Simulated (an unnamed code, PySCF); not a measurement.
C2H4N2OSi, SMILES O[SiH]1N=CC=N1.

Coordinates come from a B3LYP-D3(BJ)/def2-SVP optimisation. The structure was generated by enumeration, and PubChem lists no compound with its InChIKey, so it may never have been made. One conformer was computed; it need not be the lowest.

Vertical ionisation energy (IE) and electron affinity (EA) in eV. Rows of orbital energies are one-electron estimates. Where ΔSCF, EOM or ADC give a negative EA the extra electron is unbound and the value depends on the basis.

```tsv
level	IE	EA
−ε(HOMO), −ε(LUMO), M06-2X/def2-TZVP (PySCF)	9.07	1.53
−ε(HOMO), −ε(LUMO), PBE/def2-TZVP (PySCF)	6.26	3.50
ΔSCF, CAM-B3LYP/def2-SVPD (unnamed code), final states of multiplicity 2 and 2	[?]	[?]
ΔSCF, PBE/def2-SVPD (unnamed code), final states of multiplicity 2 and 2	9.45	0.72
```

Complete the blanks. (The exact figures need the calculation; the answer reports its results.)


- ΔSCF, CAM-B3LYP/def2-SVPD (unnamed code), final states of multiplicity 2 and 2, IE: 10.11
- ΔSCF, CAM-B3LYP/def2-SVPD (unnamed code), final states of multiplicity 2 and 2, EA: 0.62

What vertical singlet–triplet gap does ΔSCF give with CAM-B3LYP/def2-SVPD (unnamed code) and with PBE/def2-SVPD (unnamed code)? (The exact figures need the calculation; the answer reports its results.)

3.06 and 2.57 eV (triplet above singlet where positive).
